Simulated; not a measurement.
Question: Fm, 100 electrons, occupied as [Rn] 5f12 7s2 (the NIST ground configuration). Method: non-relativistic Kohn-Sham, TPSS, spin-polarised, spherical densities, point nucleus; open shells are filled with parallel spins first (spin-orbit coupling, left out, can overturn this in heavy ions); meta-GGA in the generalised Kohn-Sham scheme; relativity is left out, which matters for an element this heavy; computed with a radial shooting solver on a logarithmic mesh with Libxc functionals. Some entries of the table are withheld. Estimate them.

orbital,occ.,eigenvalue (eV),<1/r> (bohr^-1),<r^2> (bohr^2)
1s up,1,-119507.5,99.45,0.0003049
1s down,1,-119507.5,99.45,0.0003049
2s up,1,-21072.63,23.67,0.004653
2s down,1,-21072.61,23.67,0.004653
2p up,3,-20441.36,23.71,0.003410
2p down,3,-20441.35,23.71,0.003410
3s up,1,-5451.743,9.392,0.02767
3s down,1,-5451.350,9.393,0.02767
3p up,3,-5137.958,9.360,0.02515
3p down,3,-5137.600,9.360,0.02515
3d up,5,-4553.701,9.320,0.01888
3d down,5,-4553.437,9.320,0.01887
4s up,1,-1431.172,4.329,0.1206
4s down,1,-1431.075,4.329,0.1206
4p up,3,-1281.780,4.256,0.1200
4p down,3,-1281.661,4.256,0.1200
4d up,5,-1002.809,4.117,0.1167
4d down,5,-1002.633,4.117,0.1167
4f up,7,-613.3986,3.909,0.1044
4f down,7,-613.0798,3.909,0.1044
5s up,1,-310.6643,2.054,0.4900
5s down,1,-309.4782,2.056,0.4895
5p up,3,-249.8228,1.966,0.5273
5p down,3,-248.5782,1.968,0.5267
5d up,5,-141.8821,1.770,0.6342
5d down,5,-140.5327,1.771,0.6338
6s up,1,-39.9569,0.8447,2.585
6s down,1,-39.2207,0.8391,2.614
6p up,3,-23.5741,0.7410,3.344
6p down,3,-23.0186,0.7347,3.394
5f up,7,-14.6853,1.298,(1)
5f down,5,-13.3810,1.292,(2)
7s up,1,(3),0.2608,24.68
7s down,1,(4),0.2592,24.96

Answer: 
(1) 5f up <r^2> (bohr^2): 1.261
(2) 5f down <r^2> (bohr^2): 1.288
(3) 7s up eigenvalue (eV): -3.3522
(4) 7s down eigenvalue (eV): -3.3125

Run time: the calculation behind this took 0.31 s of wall time on one thread (processor not recorded).
